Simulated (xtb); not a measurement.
HCl₃OZr (SMILES [OH][Zr]([Cl])([Cl])[Cl]), singlet, at a GFN2-xTB geometry (such geometries of metal compounds can be far from the true shape); GFN2-xTB with ALPB(water) run with xtb.

This input is right and runs as meant.

xtb was given this input:
```
$ xtb mol.xyz --gfn 2 --chrg 0 --uhf 0 --alpb water --json

# file mol.xyz
6

Zr    -0.29398494     0.17052929     0.00525690
Cl     1.51291317     1.30248898    -0.75278604
Cl     0.45302542    -0.60938138     1.99386382
Cl    -0.23601061    -1.69657192    -1.27201154
O     -1.86883281     1.08403764     0.03341759
H     -2.69871585     1.56542069     0.04825717
```

It converges to -20.09530 Eh.

Edit:
```diff
-Cl     1.51291317     1.30248898    -0.75278604
+CI    1.51291317    1.30248898   -0.75278604
```

Predict the outcome of the edited job.

The element symbol of atom 2 was typed as CI. The program stops before any SCF cycle: `-1- Error: Cannot map symbol to atomic number`.

Edit:
```diff
-$ xtb mol.xyz --gfn 2 --chrg 0 --uhf 0 --alpb water --json
+$ xtb mol.xyz --gfn 2 --alpb water --json
+# file .CHRG
+1
+
```

What does the program do after this edit?

A .CHRG file left from another job sets the charge, as no --chrg was typed. The run ends without an error, but with the wrong result: -19.63292 Eh against -20.09530 Eh for the correct input (290.1 kcal/mol). Signs: gap 3.91 eV in place of 3.73 eV; gradient norm 0.031 Eh/bohr in place of 0.018 Eh/bohr.

Edit:
```diff
-Cl     1.51291317     1.30248898    -0.75278604
+Cl   -0.02295022    0.34032324   -0.10844954
```

What happens when this is run?

Atom 2 was placed far too close to atom 1. The run ends without an error, but with the wrong result: 365.35969 Eh against -20.09530 Eh for the correct input (385.45 Eh). Signs: gap 3.09 eV in place of 3.73 eV; gradient norm 1528.601 Eh/bohr in place of 0.018 Eh/bohr.

Edit:
```diff
-Cl     1.51291317     1.30248898    -0.75278604
+Cl    1,51291317    1.30248898   -0.75278604
```

What does the program do after this edit?

A coordinate of atom 2 has a decimal comma. The run ends without an error, but with the wrong result: -20.00723 Eh against -20.09530 Eh for the correct input (55.27 kcal/mol). Signs: gap 4.07 eV in place of 3.73 eV; gradient norm 0.497 Eh/bohr in place of 0.018 Eh/bohr.
